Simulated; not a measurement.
Reactions of `N[SiH2][CH2][GeH3]`.

Isolated molecules relaxed with PBE0-D4/def2-TZVP; ΔE leaves out vibrations. CBS: MP2 limit from def2 TZ/QZ plus the TZ coupled-cluster correction, frozen cores. This one scheme is used for every species. def2 core potentials past Kr. For Ge, Sb, Se outer-core shells are correlated without core-valence functions, which leaves a few kJ/mol of doubt a bond. Scalar relativity is left out up to krypton. Each species was taken in one conformer, which may not be the lowest.

(1) Order these by ΔE at CCSD(T)/CBS, lowest first. (Best estimate.)
A. `N[SiH2][CH2][GeH3]` + H₂O → `N[SiH2]CO` + GeH₄
B. `N[SiH2][CH2][GeH3]` + `N[SiH2][NH][AlH][F]` → `N[SiH2][CH2][GeH2][NH2]` + `[F][AlH][NH][SiH3]`
C. `N[SiH2][CH2][GeH3]` + H₂S → `N[SiH2]S` + `[CH3][GeH3]`
D. `N[SiH2][CH2][GeH3]` + `CC(C)Cl` → `CC(Cl)[SiH2]N` + `C[CH2][GeH3]`
E. `N[SiH2][CH2][GeH3]` + `O=C[SeH]` → `O=C[Se][GeH3]` + `C[SiH2]N`
F. `N[SiH2][CH2][GeH3]` + `[SbH3]` → `N[SiH2][SbH2]` + `[CH3][GeH3]`
G. `N[SiH2][CH2][GeH3]` + HCl → `N[SiH2]CCl` + GeH₄

Largest T1 diagnostic: 0.015, for `O=C[SeH]`.

## Answers

(1) E (-0.77 eV), C (-0.59 eV), F (-0.26 eV), D (+0.33 eV), B (+0.52 eV), G (+0.67 eV), A (+1.12 eV).

Wall times of runs on species here: PBE0-D4/def2-TZVP vibrational analysis (15 runs), 0.8 s to 3.4 min each. They ran on 2 to 4 threads of various Arm Neoverse and Intel Xeon processors (where recorded). Some shared hosts; development build.
